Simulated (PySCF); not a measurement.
Dipole moment and polarisability of `C#CC(=O)OC(C)=O`

Species: C₅H₄O₃.
Structure used (GFN2-xTB), in Å, numbered top down from 1:
```
atom  x, y, z in Å
C1     3.290    0.790   -0.159
C2     2.325    0.092   -0.011
C3     1.196   -0.788    0.177
O4     1.266   -1.948    0.434
O5     0.047   -0.054    0.009
C6    -1.220   -0.589    0.124
C7    -2.220    0.501   -0.125
O8    -1.453   -1.726    0.379
H9     4.131    1.407   -0.290
H10   -3.224    0.100   -0.042
H11   -2.063    0.915   -1.119
H12   -2.073    1.300    0.598
```

Level: PBE0/def2-SVPD (PySCF), static field, nuclei fixed, core orbitals frozen in the response. The polarisability tensor in these axes (au):

```
x   88.13 10.40 -2.08
y   10.40 70.12 -5.73
z   -2.08 -5.73 45.33
```

Problem. Diagonalise the tensor; give its mean and Δα, where Δα² is half the sum of the squared differences of the eigenvalues.

Solution. Principal values 44.07, 66.24 and 93.27 au; mean 67.86 au = 10.06 Å³ = 11.19 × 10⁻⁴⁰ C²·m²/J; Δα = 42.68 au (63 % of the mean).

Problem. What is the dipole moment, and where does it point?

Solution. (0.26, 4.51, -1.00) D, 4.62 D in size, pointing from the negative to the positive side. Measured along this direction, the outermost atoms are O4 and O8 at the negative end and H9 at the positive end.

Problem. Give the principal axes and the span of the nuclei along them.

Solution. Largest value along (0.90, 0.43, -0.09), where the nuclei span 7.20 Å; middle along (-0.44, 0.88, -0.20), 4.28 Å; least along (-0.01, 0.22, 0.98), 1.76 Å. The response follows the extents in order.

Problem. How large is μ²/3kT at 298 K beside α?

Solution. In Gaussian units μ²/3kT = 173.23 Å³ against 10.06 Å³, a ratio of 17.23; the Debye molar polarisation (4π/3)N_A(α + μ²/3kT) is 462.3 cm³/mol, leaving out the vibrational part.

Problem. Estimate the molar refractivity from the static electronic polarisability.

Solution. Lorentz–Lorenz: R = (4π/3)N_A α = 2.5225 cm³/(mol·Å³) × 10.06 Å³ = 25.4 cm³/mol, in the limit of long wavelengths.

Geometry: GFN2-xTB, one conformer, isolated molecule.

The TDDFT PBE0/def2-SVPD run behind this (12 atoms in its input) needed 23 s of wall time on one thread of AMD EPYC 7B13, with a peak memory of 0.79 GiB. The host was shared with other jobs.
